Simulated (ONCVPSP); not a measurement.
**berkelium: variants of one ONCV potential**

Base potential:

berkelium, optimised norm-conserving Vanderbilt (ONCV), made with ONCVPSP 4.0.1 (PBEsol, scalar-relativistic). Core [Xe] 4f14 5d10, reference 5f9 6s2 6p6 6d0.5 7s1.5. Waves: 6s+7s: rc 2.25 bohr, ncon 4, nbas 7, qcut 4.7 1/bohr, 2 projectors; 6p: rc 2.35 bohr, ncon 4, nbas 7, qcut 7.1 1/bohr, 2 projectors, debl 1.1 Ha; 6d: rc 4.00 bohr, ncon 4, nbas 9, qcut 4.4 1/bohr, 1 projector; 5f: rc 1.05 bohr, ncon 4, nbas 7, qcut 11.3 1/bohr, local. Local part: the f channel. Core correction: Teter function fitted to the true core (icmod 2), fcfact 0.5.

Cutoffs, loose and tight: the cutoffs (Ha) at which the residual kinetic energy of the hardest occupied pseudo-wave falls to 1 and 0.1 mHa per electron. They do not see the model core or the augmentation charge, which bear on the density cutoff. Test errors are all-electron minus pseudo excitation energies from the reference, over the configurations 5f9 6s2 6p6 6d0 7s2; 5f9 6s2 6p6 6d0 7s1; 5f9 6s2 6p6 6d0 7s0; 5f9 6s2 6p6 6d0 7s1.5. A dash means not determined; rows that change the core or the reference have their own tests. The largest error is taken over the tests solved by every variant that gives reliable tests at all: 5f9 6s2 6p6 6d0 7s1; 5f9 6s2 6p6 6d0 7s1.5; 5f9 6s2 6p6 6d0 7s2.

1 further variants are left out, since the program set their typed debl aside.

A true bound ghost makes a file unfit for plane-wave use even where its test errors are small: the radial tests pick states by their node count and pass the ghost by.

```tsv
change	outcome	cutoff, loose	cutoff, tight	bound ghosts	GHOST(+) flags above zero	largest test error (meV)
base	generated	100 Ha	176 Ha	s, p, d	none	-3.1
core correction Teter function fitted to the true core (icmod 2), fcfact 0.44	generated	100 Ha	176 Ha	s, p, d	none	-3.1
p: qcut 5.2	generated	100 Ha	176 Ha	s, p, d	none	-3.3
core correction Teter function, fcfact 6, rcfact 1.1	generated	100 Ha	176 Ha	s, p, d	none	-3.1
p: qcut 5.5	generated	100 Ha	176 Ha	s, p, d	none	-3.3
functional PBE	generated	100 Ha	176 Ha	s, p, d	none	-2.9
```

Cost: 6 timed runs behind this took 4.5 to 5.1 s of wall time each (median 4.9 s), on one thread (processor not recorded).
